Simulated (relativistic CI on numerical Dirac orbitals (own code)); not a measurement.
Hs LVII: q coefficients and field-shift factors

Method of calculation: Dirac-Coulomb-Breit CI, orbitals from a KLI potential per configuration, derivatives by finite differences, unscaled Slater integrals, QED left out (own radial code, finite nucleus).

CI space (outside the closed core [Kr] 4d10): 4f⁶, 4f⁵5s, 4f⁴5s². Levels of other configurations are missing.

With x = (α/α₀)² − 1 an excitation energy changes as ω = ω₀ + qx; K = 2q/ω₀ is the relative enhancement. Terms are leading LS components, so labels can repeat. The field-shift factor is F = δν/δ⟨r²⟩ for the transition from the lowest level.

Lowest level 4f⁶ ³P0.

```tsv
Level	ω₀ (cm⁻¹)	q (cm⁻¹)	K	F (GHz/fm²)
4f⁶ ⁵D1	234588	261100	2.23	74.3
4f⁶ ³H6	312581	249600	1.6	77.1
4f⁶ ⁵D2	316718	277300	1.75	83.1
4f⁶ ³F3	347360	272700	1.57	83.9
4f⁶ ³G4	370500	274400	1.48	85.8
4f⁶ ³H5	374075	270700	1.45	85.2
4f⁶ ⁷F0	498361	519800	2.09	150
4f⁶ ⁵D2	508967	498500	1.96	145
4f⁶ ⁵G6	539477	513300	1.9	151
4f⁶ ⁷F3	548304	521500	1.9	153
4f⁶ ³K7	568550	505100	1.78	152
4f⁶ ⁷F1	570532	531100	1.86	157
4f⁶ ⁷F4	572408	524000	1.83	155
```

At this charge energies of transitions that change n are usually good to better than 1 %, and those within a shell (Δn = 0) to a few per cent.
